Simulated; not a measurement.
Values are calculated unless marked as measured or tabulated.
Sr II, 37 electrons, occupied as [Kr] 5s1. Level of theory: non-relativistic Kohn-Sham, MS2 meta-GGA, spin-polarised, spherical densities, point nucleus; open shells are filled with parallel spins first (spin-orbit coupling, left out, can overturn this in heavy ions); meta-GGA in the generalised Kohn-Sham scheme; relativity is left out, which matters for an element this heavy (a radial shooting solver on a logarithmic mesh with Libxc functionals).

Unscreened Slater integrals over Kohn-Sham orbitals (hartree). They are taken over the spin-up orbitals.

\begin{tabular}{lr}
integral & value \\ \hline
F0(5s,5s) & 0.22376 \\
F0(5s,4p) & 0.27850 \\
G1(5s,4p) & 0.018595 \\
F0(5s,4s) & 0.28148 \\
G0(5s,4s) & 0.011208 \\
F0(5s,3d) & 0.29654 \\
G2(5s,3d) & 0.0054372 \\
F0(4p,4p) & 0.57659 \\
F2(4p,4p) & 0.30407 \\
F0(4p,4s) & 0.60959 \\
G1(4p,4s) & 0.41393 \\
F0(4p,3d) & 0.74926 \\
F2(4p,3d) & 0.15947 \\
G1(4p,3d) & 0.050833 \\
G3(4p,3d) & 0.048097 \\
F0(4s,4s) & 0.64953 \\
F0(4s,3d) & 0.82859 \\
G2(4s,3d) & 0.064049 \\
F0(3d,3d) & 1.8388 \\
F2(3d,3d) & 0.89500 \\
F4(3d,3d) & 0.56625 \\
\end{tabular}

The calculation behind this needed 0.32 s (wall time) on one thread (processor not recorded).
